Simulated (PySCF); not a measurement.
Lowest singlet excitation (eV) of eight silicon and germanium compounds: TDA-PBE beside TDA-M06-2X, computed with PySCF for isolated molecules in the bases named; differences from unrounded values. The eight are the first of their class met in an unordered collection, after screening for sound electronic states; none was chosen by its value. Each molecule has one DFT geometry for both levels.

```json
[
 {"molecule": "CH7NSi3, SMILES [SiH3][Si@H]1N=C[SiH2]1", "basis": "def2-SVPD", "TDA-M06-2X": "3.46", "TDA-PBE": "3.50", "difference": "0.03"},
 {"molecule": "C2H6F2Si, SMILES C[C@@H](F)[SiH2]F", "basis": "def2-SVPD", "TDA-M06-2X": "7.46", "TDA-PBE": "6.35", "difference": "-1.11"},
 {"molecule": "C₂H₁₀OSi₃, SMILES O=CC[SiH2][SiH2][SiH3]", "basis": "def2-SVPD", "TDA-M06-2X": "4.09", "TDA-PBE": "4.04", "difference": "-0.05"},
 {"molecule": "GeH8N2Si, SMILES N[SiH2][GeH2][NH2]", "basis": "def2-SVPD", "TDA-M06-2X": "5.86", "TDA-PBE": "4.85", "difference": "-1.01"},
 {"molecule": "FGeH7Si2, SMILES F[SiH2][SiH2][GeH3]", "basis": "def2-SVPD", "TDA-M06-2X": "6.15", "TDA-PBE": "5.67", "difference": "-0.48"},
 {"molecule": "N,N-dimethyl-1-methylsilylmethanamine (C4H13NSi), SMILES CN(C[SiH2]C)C", "basis": "def2-SVPD", "TDA-M06-2X": "5.98", "TDA-PBE": "4.71", "difference": "-1.27"},
 {"molecule": "FH5SSi2, SMILES F[SiH2]S[SiH3]", "basis": "def2-SVPD", "TDA-M06-2X": "6.23", "TDA-PBE": "5.52", "difference": "-0.71"},
 {"molecule": "ClF2H3SSi2, SMILES F[SiH](F)S[SiH2]Cl", "basis": "def2-SVPD", "TDA-M06-2X": "6.29", "TDA-PBE": "5.72", "difference": "-0.57"}
]
```

TDA-PBE lies below TDA-M06-2X in 7 and above it in 1 of the eight; the mean signed difference is -0.65 and the largest -1.27 eV.
